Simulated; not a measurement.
Reactions of CH₇GeNS (`SC[NH][GeH3]`).

Isolated molecules relaxed with PBE0-D4/def2-TZVP; ΔE leaves out vibrations. CCSD(T)/CBS adds triple-zeta CCSD(T) − MP2 to the extrapolated MP2 energy (def2 sets, frozen cores). This one scheme is used for every species. DFT in def2-TZVPP. For Ge, Se outer-core shells are correlated without core-valence functions, which leaves a few kJ/mol of doubt a bond. Scalar relativity is left out up to krypton. One conformer a species, not always the lowest.

```json
{"reaction": "`SC[NH][GeH3]` + H₂O → `OC[NH][GeH3]` + H₂S", "HF/CBS(def2) (kJ/mol)": "3", "ωB97X-V (kJ/mol)": "13", "CCSD/CBS(def2) (kJ/mol)": "21", "CCSD(T)/CBS(def2) (kJ/mol)": "24"}
{"reaction": "`SC[NH][GeH3]` → `[CH3][GeH]([NH2])[SH]`", "HF/CBS(def2) (kJ/mol)": "-169", "ωB97X-V (kJ/mol)": "-163", "CCSD/CBS(def2) (kJ/mol)": "-172", "CCSD(T)/CBS(def2) (kJ/mol)": "-170"}
{"reaction": "`SC[NH][GeH3]` + `CC[SiH3]` → `C[CH]([SiH3])[GeH3]` + `NCS`", "HF/CBS(def2) (kJ/mol)": "34", "ωB97X-V (kJ/mol)": "25", "CCSD/CBS(def2) (kJ/mol)": "20", "CCSD(T)/CBS(def2) (kJ/mol)": "20"}
{"reaction": "`SC[NH][GeH3]` + `[GeH3][SeH]` → `[GeH3][Se][GeH3]` + `NCS`", "HF/CBS(def2) (kJ/mol)": "-54", "ωB97X-V (kJ/mol)": "-50", "CCSD/CBS(def2) (kJ/mol)": "-53", "CCSD(T)/CBS(def2) (kJ/mol)": "-52"}
```

Largest T1 diagnostic: 0.011, for `SC[NH][GeH3]`.

Wall times of runs on species here (3 to 14 atoms): PBE0-D4/def2-TZVPP single point (10 runs), 0.2 to 4.9 s each on 2 to 4 threads, plus one NVIDIA H100 GPU for one of the runs; PBE0-D4/def2-TZVP vibrational analysis (6 runs), 0.8 s to 2.4 min each on 2 to 4 threads. They ran on various AMD EPYC and Arm Neoverse processors (where recorded). Some hosts and some GPUs were shared, so the times are rough. The program was a development build.
